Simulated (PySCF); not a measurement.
Here is a job for PySCF.
```python
from pyscf import gto, scf, dft

mol = gto.M(
    atom='''
C     0.142773   -0.008963    0.683594
Cl   -0.047223    1.456210   -0.146080
Cl   -0.053449   -1.451828   -0.182907
H     0.854782   -0.020714    1.491206
''',
    basis='def2-svp',
    charge=0,
    spin=1,
    verbose=4,
)

mf = dft.UKS(mol)
mf.xc = 'blyp'
mf.kernel()
```

Task: What is the computed dipole moment (BLYP/def2-SVP (PySCF))?

Result: 0.74 D

Task: What nuclear repulsion energy does BLYP/def2-SVP give?

Result: 126.7951 Eh

Task: Give the <S^2> at the level BLYP/def2-SVP.

Result: 0.752

Task: Estimate the number of basis functions that BLYP/def2-SVP returns for this input.

Result: 55

Task: Predict the Mulliken (on the basis functions themselves) charges in atom order from BLYP/def2-SVP.

Result: C1 -0.03, Cl2 -0.02, Cl3 -0.02, H4 0.07

Task: Estimate the HOMO energy that BLYP/def2-SVP returns for this input.

Result: -4.41 eV

These values belong to the state on which the SCF converged, which isn't shown to be the lowest.
